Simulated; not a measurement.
The gradient vanishes at this geometry of Se2Cl2.

```xyz
4

Se     0.0000     0.0000    -0.3587
Se     0.0000     0.0000     1.7963
Cl     2.3147     0.0000    -0.7188
Cl    -2.3147     0.0000    -0.7188
```
Charge 0, spin multiplicity 1.

Question: Minimum or saddle, according to PBE0-D3(BJ)/def2-TZVP, restricted?

Answer: First-order saddle, 140i cm⁻¹. Vibrational wavenumbers (cm⁻¹): 140i, 115, 149, 285, 293, 385. The lowest imaginary mode moves mainly Se1, Cl3, Cl4. Stepping along it and relaxing lowers the energy by 22.0 kcal/mol: the network is kept, and the end is three-dimensional, 3 bonds (2 Cl with 1 neighbour, 1 Se with 1 neighbour, 1 Se with 3 neighbours), SMILES Cl[Se+](Cl)[Se-] (that point against this one: Cl–Se 2.23 against 2.34 Å; sorted bond angles differing by up to 66°), and the point group is then Cs (minimum). The finite-difference Hessian keeps the D3 coordination weights fixed. Another start of this set ends 12.7 kcal/mol lower than the final point (Cl[Se][Se]Cl; C2). At the first point: The multiplicity was held at 1; other spin states were not compared, and one may lie lower.
